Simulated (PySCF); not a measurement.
Species: C7H8Cl (charge +1).
Structure used (GFN2-xTB), in Å, numbered top down from 1:
```
atom  x, y, z in Å
Cl1    3.1468   -0.8929    0.0976
C2     2.1123    0.5304   -0.2353
C3     0.6629    0.2653   -0.1004
C4    -0.2639    1.2661   -0.3279
C5    -1.6238    1.0137   -0.2011
C6    -2.1110   -0.2533    0.1578
C7    -1.2359   -1.2711    0.3939
C8     0.2055   -1.0718    0.2789
H9     2.3443    0.8746   -1.2485
H10    2.4176    1.3264    0.4519
H11    0.0686    2.2551   -0.6067
H12   -2.3260    1.8147   -0.3834
H13   -3.1758   -0.4066    0.2428
H14   -1.5883   -2.2537    0.6730
H15    0.7150   -1.3768    1.2098
H16    0.6443   -1.8112   -0.4139
```

The calculation used TDDFT wB97X-D/def2-SVPD, vertical, gas phase, core orbitals frozen in the response in PySCF.

Frontier orbitals with the atoms that hold most of them (Löwdin shares over 4%, at most four atoms; ? is withheld):

```tsv
orbital	ε (eV)	atoms
HOMO-3	-16.77	C5 27%, C4 19%, C6 18%, C8 10%
HOMO-2	-15.01	Cl1 40%, C6 13%, C7 12%, C3 12%
HOMO-1	-14.84	Cl1 80%, C2 9%
HOMO	?	?
LUMO	-6.58	?
LUMO+1	-3.92	C4 19%, C3 18%, C7 18%, C6 18%
LUMO+2	-1.84	Cl1 47%, C2 25%, C4 5%, H10 5%
```

(1) Give the leading atoms of the LUMO.

(2) Which atoms hold the HOMO, and with what shares?

(3) What is the HOMO energy, and the HOMO–LUMO gap?

Results:

(1) C5 (bonded to 2 C and H) 25%; C3 (bonded to 3 C) 19%; C7 (bonded to 2 C and H) 16%; C8 (bonded to 2 C and 2 H) 7%.

(2) Cl1 (bonded to C) 40%; C4 (bonded to 2 C and H) 11%; C7 (bonded to 2 C and H) 10%; C2 (bonded to C, Cl and 2 H) 9%. By element: chlorine 40%, carbon 31% or more.

(3) ε(HOMO) = -14.38 eV; the gap is 7.80 eV (0.2866 hartree).

Q: How does S1 compare with the orbital gap of 7.80 eV?

A: S1 is at 3.93 eV (f = 0.176), 3.87 eV below the gap, made of HOMO→LUMO (84%), HOMO-2→LUMO (14%). 

Q: One configuration dominates each of S1, S2, S3 and S7. Which, and how do the shares of the two leading atoms of either orbital change from the occupied to the empty one?

A: 
- S1 (3.93 eV, f 0.176), HOMO→LUMO (84%): Cl1 40% → at most 8%, C4 11% → at most 8%, C5 at most 10% → 25%, C3 at most 10% → 19%
- S2 (4.44 eV, f 0.0001), HOMO-1→LUMO (96%): Cl1 80% → at most 8%, C2 9% → at most 8%, C5 at most 4% → 25%, C3 at most 4% → 19%
- S3 (4.62 eV, f 0.019), HOMO-2→LUMO (84%): Cl1 40% → at most 8%, C6 13% → at most 8%, C5 at most 12% → 25%, C3 12% → 19%
- S7 (6.92 eV, f 0.278), HOMO→LUMO+1 (74%): Cl1 40% → at most 18%, C4 11% → 19%, C3 at most 10% → 18%

Löwdin shares depend on the basis, the more so with diffuse functions.

One conformer stands for the species.

Cost: the TDDFT wB97X-D/def2-SVPD run behind this (16 atoms in its input) needed 37 s of wall time on one thread (processor not recorded).
